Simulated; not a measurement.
The americium ion Am41+, configuration [Kr] 4d10 4f8.

Calculated with a radial shooting solver on a logarithmic mesh with Libxc functionals: scalar-relativistic Kohn-Sham, LB94 model potential, spin-polarised, spherical densities, finite nucleus; open shells are filled with parallel spins first (spin-orbit coupling, left out, can overturn this in heavy ions); Fermi nuclear charge, rms radius 5.9048 fm.

Energy parts (eV):
kinetic: 958671.83
electron-nucleus: -1949669.27
Hartree: 202846.38
(The LB94 potential has no energy functional, so no total or exchange-correlation energy is given.)

Orbitals (lengths in bohr, moments of r in powers of bohr; r(90%) holds 90 % of the orbital's charge):
orbital	occ.	eigenvalue (eV)	<r^4>	<r^2>	r(90%)
1s up	1	-127424.0	1.640e-07	0.0002382	0.0241
1s down	1	-127424.0	1.640e-07	0.0002382	0.0241
2s up	1	-25466.04	0.00002205	0.003540	0.0852
2s down	1	-25466.36	0.00002205	0.003540	0.0853
2p up	3	-21223.07	0.00002070	0.003217	0.0838
2p down	3	-21223.35	0.00002070	0.003217	0.0838
3s up	1	-7692.981	0.0007651	0.02255	0.206
3s down	1	-7691.770	0.0007628	0.02252	0.206
3p up	3	-6521.445	0.0009266	0.02439	0.217
3p down	3	-6519.590	0.0009228	0.02435	0.216
3d up	5	-5557.296	0.0007121	0.02030	0.204
3d down	5	-5556.188	0.0007085	0.02026	0.203
4s up	1	-3081.076	0.01361	0.09829	0.421
4s down	1	-3068.900	0.01366	0.09845	0.421
4p up	3	-2683.018	0.01815	0.1128	0.453
4p down	3	-2671.661	0.01825	0.1131	0.453
4d up	5	-2309.258	0.02042	0.1174	0.469
4d down	5	-2298.119	0.02057	0.1178	0.470
4f up	7	-1940.117	0.01730	0.1035	0.453
4f down	1	-1929.224	0.01744	0.1037	0.454

The highest occupied level is 4f down at -1929.2 eV. The spin density at the nucleus is -39.9 e/bohr^3 (1s 0.3, 2s 11.4, 3s -156.2, 4s 104.6). The density falls to 0.001 e/bohr^3 at r = 0.96 bohr. The electron density at the nucleus is 8.751e+06 e/bohr^3 (large components only). Spin moment in Bohr magnetons: 6. Summed over all electrons, <r^2> = 3.299 bohr^2, which gives a Langevin (diamagnetic) susceptibility term of -2.61 x 10^-6 cm^3/mol.

Timing: the run behind this took 0.27 s of wall time on one thread (processor not recorded).
